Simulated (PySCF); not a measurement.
Trends in electronic spectra. Method: TDDFT B3LYP/def2-SVPD, vertical, gas phase, core orbitals frozen in the response in PySCF 2.14.0, density-fitted response routines. Geometries: PBE0-D3(BJ)/def2-SVP; one conformer of each isolated species. Triplets are in the Tamm–Dancoff approximation.

Task: Rank by computed lowest singlet excitation energy, highest first.
A. `[SiH3]O[SiH2][SiH2]CCC`
B. `ClCC1CC1`
C. `[SiH2]([SiH3])O[SiH2]CCC`
D. `C=CCCCl`
E. `CP(C)P(F)F`

Result: B (7.11 eV), D (6.66 eV), C (6.04 eV), A (5.72 eV), E (4.59 eV).

```csv
SMILES,S1 (eV),LUMO (eV),f (S1),α (au),HOMO (eV),S1 mainly
ClCC1CC1,7.11,0.23,0.010,62.3,-8.00,H→L (76%)
C=CCCCl,6.66,-0.54,0.137,66.7,-7.58,H→L (53%)
CCC[SiH2]O[SiH2][SiH3],6.04,-0.53,0.012,124.7,-7.55,H→L (98%)
CCC[SiH2][SiH2]O[SiH3],5.72,-0.74,0.016,125.7,-7.40,H→L (98%)
CP(C)P(F)F,4.59,-0.90,0.014,80.3,-6.61,H→L (99%)
```

H and L stand for HOMO and LUMO.

Cost: 5 timed runs behind this (TDDFT B3LYP/def2-SVPD; inputs of 12 to 21 atoms) needed 35 s to 19 min of wall time each (median 1.8 min), on one thread of various Arm Neoverse and Intel Xeon processors (where recorded). Some hosts were shared, so the times are rough.
